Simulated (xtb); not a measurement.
H₆AgN₂, charge +1, triplet, geometry from GFN2-xTB of the parent state (such geometries of metal compounds can be far from the true shape) (another spin typed on purpose, not shown lowest).

Input for xtb:
```
$ xtb mol.xyz --gfn 2 --chrg 1 --uhf 2 --json

# file mol.xyz
9

Ag    -0.00000000    -0.00000000     0.00000000
N     -1.24067725    -0.67082294     1.77286030
H     -1.65718678     0.11188149     2.27566513
H     -0.69325101    -1.19150804     2.45706103
H     -2.01203145    -1.27912100     1.50100505
N      1.24067725     0.67082294    -1.77286030
H      0.99615131     1.60911881    -2.08706888
H      1.12783478     0.06007285    -2.58104964
H      2.23848315     0.68955590    -1.56561269
```

### Question
Estimate the partial charges in atom order that GFN2-xTB (xtb 6.7.1) returns for this input.

### Answer
Ag1 0.27, N2 -0.33, H3 0.23, H4 0.23, H5 0.23, N6 -0.33, H7 0.23, H8 0.23, H9 0.23

### Question
What is the computed total energy (GFN2-xTB)?

### Answer
-12.1929 Eh
